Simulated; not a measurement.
Es75+, configuration [Ar] 3d6.

Method: non-relativistic Kohn-Sham, LDA (Slater exchange, Perdew-Wang correlation), spin-unpolarised, spherical densities, point nucleus; relativity is left out, which matters for an element this heavy; computed with a radial shooting solver on a logarithmic mesh with Libxc functionals.

Energy parts (Ry):
| part | energy |
|---|---|
| total | -48952.3130 |
| kinetic | 48947.0656 |
| electron-nucleus | -103131.5483 |
| Hartree | 5748.0990 |
| exchange-correlation | -515.9293 |

Orbitals (lengths in bohr, moments of r in powers of bohr):
orbital,occ.,eigenvalue (Ry),<r^2>
1s,2,-9014.702,0.0003114
2s,2,-1922.301,0.004701
2p,6,-1880.420,0.003440
3s,2,-759.5914,0.02597
3p,6,-741.0114,0.02337
3d,6,-708.7777,0.01723

The highest occupied level is 3d at -9643.4 eV. Summed over all electrons, <r^2> = 0.3262 bohr^2, which gives a Langevin (diamagnetic) susceptibility term of -0.258 x 10^-6 cm^3/mol.

The run behind this took 0.05 s on one thread (processor not recorded).
